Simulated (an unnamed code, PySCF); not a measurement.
Gas-phase reaction 4 R1 + R2 → P1, each structure at its B3LYP-D3(BJ)/def2-TZVP stationary point, reached from a drawn start (curvature not checked).
P1, ClH9O4 (SMILES O.O.O.[Cl-].[OH3+]) (charge 0, multiplicity 1):
```json
[
 {"atom": "O", "x (Å)": "0.0192", "y (Å)": "-0.0137", "z (Å)": "-1.4487"},
 {"atom": "H", "x (Å)": "0.9683", "y (Å)": "-0.0371", "z (Å)": "-1.0331"},
 {"atom": "H", "x (Å)": "-0.4209", "y (Å)": "0.7980", "z (Å)": "-0.9970"},
 {"atom": "H", "x (Å)": "-0.4562", "y (Å)": "-0.8303", "z (Å)": "-1.0359"},
 {"atom": "O", "x (Å)": "2.1456", "y (Å)": "-0.1312", "z (Å)": "-0.0818"},
 {"atom": "H", "x (Å)": "1.6641", "y (Å)": "-0.1495", "z (Å)": "0.7894"},
 {"atom": "H", "x (Å)": "2.7881", "y (Å)": "0.5844", "z (Å)": "-0.0315"},
 {"atom": "O", "x (Å)": "-0.8419", "y (Å)": "1.8655", "z (Å)": "0.0267"},
 {"atom": "H", "x (Å)": "-0.6284", "y (Å)": "1.3793", "z (Å)": "0.8717"},
 {"atom": "H", "x (Å)": "-1.7339", "y (Å)": "2.2165", "z (Å)": "0.1120"},
 {"atom": "O", "x (Å)": "-0.9638", "y (Å)": "-1.9037", "z (Å)": "-0.0759"},
 {"atom": "H", "x (Å)": "-0.7176", "y (Å)": "-1.4902", "z (Å)": "0.7965"},
 {"atom": "H", "x (Å)": "-1.8811", "y (Å)": "-2.1876", "z (Å)": "-0.0139"},
 {"atom": "Cl", "x (Å)": "0.0588", "y (Å)": "-0.1006", "z (Å)": "2.1218"}
]
```
R1, H2O (SMILES O) (charge 0, multiplicity 1):
```xyz
3

O      0.0000     0.0000     0.3896
H      0.0000     0.7650    -0.1949
H      0.0000    -0.7650    -0.1949
```
R2, HCl (SMILES Cl) (charge 0, multiplicity 1, Z-matrix in Å and degrees):
```
Cl
H 1 1.2820
```

P less R. No zero-point or thermal terms. One arrangement of each flexible species, with no search for the lowest. No counterpoise correction.

Correlated levels freeze the cores.

The values were computed with the unnamed code; PySCF for M06-2X. All values are computed, each at the level named.

**Question.** What reaction energy does M06-2X/def2-TZVPPD give?

**Answer.** -40.5 kcal/mol

**Question.** Predict the reaction energy from CCSD(T)/aug-cc-pV(D+d)Z.

**Answer.** -34.5 kcal/mol

**Question.** What reaction energy does B2PLYP/def2-TZVPPD give?

**Answer.** -33.8 kcal/mol
